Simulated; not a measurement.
Values are calculated unless marked as measured or tabulated.
Fr XI, 77 electrons, occupied as [Xe] 4f14 5d9. Level of theory: Dirac Kohn-Sham, PBE, spin-unpolarised, spherical densities, point nucleus; open shells are shared between the two j in proportion to 2j + 1 (a radial shooting solver on a logarithmic mesh with Libxc functionals).

Unscreened Slater integrals over Kohn-Sham orbitals (cm^-1). Large and small components are both included.

\begin{tabular}{lr}
integral & value \\ \hline
F0(5d5/2,5d5/2) & 198780 \\
F2(5d5/2,5d5/2) & 106280 \\
F4(5d5/2,5d5/2) & 72510 \\
F0(5d5/2,5d3/2) & 201280 \\
F2(5d5/2,5d3/2) & 107470 \\
G2(5d5/2,5d3/2) & 107230 \\
G4(5d5/2,5d3/2) & 73163 \\
F0(5d5/2,5p3/2) & 212360 \\
F2(5d5/2,5p3/2) & 111950 \\
G1(5d5/2,5p3/2) & 140070 \\
G3(5d5/2,5p3/2) & 88491 \\
F0(5d5/2,5p1/2) & 219680 \\
G3(5d5/2,5p1/2) & 82105 \\
F0(5d3/2,5d3/2) & 203920 \\
F2(5d3/2,5d3/2) & 108900 \\
F0(5d3/2,5p3/2) & 215600 \\
F2(5d3/2,5p3/2) & 114400 \\
G1(5d3/2,5p3/2) & 144510 \\
G3(5d3/2,5p3/2) & 91339 \\
F0(5d3/2,5p1/2) & 223420 \\
G1(5d3/2,5p1/2) & 137060 \\
F0(5p3/2,5p3/2) & 230080 \\
F2(5p3/2,5p3/2) & 124640 \\
F0(5p3/2,5p1/2) & 240180 \\
G2(5p3/2,5p1/2) & 124700 \\
F0(5p1/2,5p1/2) & 252490 \\
\end{tabular}

Timing: the calculation behind this took 0.16 s (wall time) on one thread (processor not recorded).
